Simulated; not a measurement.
The gradient vanishes at this geometry of Al(OH)2.

```xyz
5

Al     0.0889    -0.9968    -0.0930
O      1.1525    -0.0284    -0.9971
H      1.1730     0.9283    -0.9982
O     -1.1129    -0.4120     0.9555
H     -1.3015     0.5090     1.1329
```
Charge 0, spin multiplicity 2.

Task: A frequency calculation with PBE0/def2-TZVP, unrestricted follows. What does it show?

Result: Minimum. Modes (cm⁻¹): 197, 225, 297, 505, 585, 787, 896, 3933, 3936. No other multiplicity that converged ends lower. At this point <S²> = 0.75.
